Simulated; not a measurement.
Species: Db+. Configuration: [Rn] 5f14 6d2 7s2.

Method: Dirac Kohn-Sham, PBEsol, spin-unpolarised, spherical densities, finite nucleus; open shells fill j = l - 1/2 first; Fermi nuclear charge, rms radius 5.96 fm (estimated from 0.836 A^(1/3) + 0.57 fm); computed with a radial shooting solver on a logarithmic mesh with Libxc functionals.

Energy parts (hartree):
total: -39709.9121
kinetic: 53101.9682
electron-nucleus: -106649.1590
Hartree: 14445.0470
exchange-correlation: -607.7683

Orbitals (lengths in bohr, moments of r in powers of bohr; r(max) is where P^2 peaks; r(90%) holds 90 % of the orbital's charge):
| orbital | occ. | eigenvalue (hartree) | r(90%) | <r^4> | <r^2> | r(max) | small-component weight |
|---|---|---|---|---|---|---|---|
| 1s1/2 | 2 | -5917.896 | 0.0209 | 9.354e-08 | 0.0001760 | 0.006221 | 1.75e-01 |
| 2s1/2 | 2 | -1166.227 | 0.0729 | 0.00001174 | 0.002529 | 0.03912 | 4.24e-02 |
| 2p1/2 | 2 | -1132.504 | 0.0621 | 6.348e-06 | 0.001674 | 0.02654 | 4.28e-02 |
| 2p3/2 | 4 | -854.4019 | 0.0784 | 0.00001576 | 0.002825 | 0.03735 | 3.38e-02 |
| 3s1/2 | 2 | -306.6008 | 0.177 | 0.0004186 | 0.01653 | 0.1116 | 1.48e-02 |
| 3p1/2 | 2 | -290.5179 | 0.169 | 0.0003436 | 0.01458 | 0.1022 | 1.48e-02 |
| 3p3/2 | 4 | -224.2826 | 0.199 | 0.0006628 | 0.02056 | 0.1233 | 1.22e-02 |
| 3d3/2 | 4 | -199.0269 | 0.177 | 0.0004049 | 0.01516 | 0.09369 | 1.21e-02 |
| 3d5/2 | 6 | -186.8317 | 0.185 | 0.0004823 | 0.01671 | 0.09903 | 1.15e-02 |
| 4s1/2 | 2 | -84.24110 | 0.368 | 0.008008 | 0.07482 | 0.2471 | 5.65e-03 |
| 4p1/2 | 2 | -76.57673 | 0.367 | 0.007845 | 0.07320 | 0.2417 | 5.57e-03 |
| 4p3/2 | 4 | -58.20473 | 0.424 | 0.01392 | 0.09808 | 0.2810 | 4.54e-03 |
| 4d3/2 | 4 | -46.17537 | 0.423 | 0.01357 | 0.09435 | 0.2672 | 4.32e-03 |
| 4d5/2 | 6 | -43.01923 | 0.438 | 0.01569 | 0.1017 | 0.2777 | 4.09e-03 |
| 4f5/2 | 6 | -27.17116 | 0.425 | 0.01374 | 0.08962 | 0.2295 | 3.74e-03 |
| 4f7/2 | 8 | -26.26973 | 0.433 | 0.01471 | 0.09293 | 0.2339 | 3.65e-03 |
| 5s1/2 | 2 | -20.40683 | 0.727 | 0.1239 | 0.2982 | 0.4975 | 2.04e-03 |
| 5p1/2 | 2 | -17.12390 | 0.750 | 0.1394 | 0.3138 | 0.5049 | 1.94e-03 |
| 5p3/2 | 4 | -12.14720 | 0.869 | 0.2510 | 0.4206 | 0.5815 | 1.53e-03 |
| 5d3/2 | 4 | -7.35333 | 0.956 | 0.3639 | 0.4944 | 0.6089 | 1.30e-03 |
| 5d5/2 | 6 | -6.62842 | 0.996 | 0.4294 | 0.5363 | 0.6320 | 1.21e-03 |
| 6s1/2 | 2 | -3.36157 | 1.58 | 2.745 | 1.385 | 1.025 | 5.22e-04 |
| 6p1/2 | 2 | -2.31761 | 1.75 | 4.129 | 1.671 | 1.096 | 4.33e-04 |
| 6p3/2 | 4 | -1.48156 | 2.15 | 9.315 | 2.485 | 1.309 | 2.90e-04 |
| 5f5/2 | 6 | -1.21914 | 1.38 | 1.700 | 0.9419 | 0.7161 | 7.46e-04 |
| 5f7/2 | 8 | -1.09657 | 1.43 | 1.958 | 1.002 | 0.7313 | 7.10e-04 |
| 7s1/2 | 2 | -0.48647 | 4.20 | 134.7 | 9.503 | 2.555 | 7.24e-05 |
| 6d3/2 | 2 | -0.41369 | 3.41 | 58.63 | 5.726 | 1.730 | 1.25e-04 |
| 6d5/2 | 0 | -0.36486 | 3.67 | 78.75 | 6.619 | 1.848 | 1.07e-04 |

The highest occupied level is 6d3/2 at -11.257 eV. Summed over all electrons, <r^2> = 71.56 bohr^2, which gives a Langevin (diamagnetic) susceptibility term of -56.7 x 10^-6 cm^3/mol. For comparison, the ionisation energy in NIST's Atomic Spectra Database is 14 eV (theoretical). In exact Kohn-Sham theory the highest level is minus the ionisation energy, but local and semilocal functionals leave it too shallow, through self-interaction and a potential that decays too fast; potentials with the right tail come closer. The density falls to 0.001 e/bohr^3 at r = 4.49 bohr.

Beside tabulated values, note that spin-unpolarised runs miss the spin-polarisation part of the exchange energy of open shells.

Timing: the calculation behind this took 0.19 s on one thread (processor not recorded).
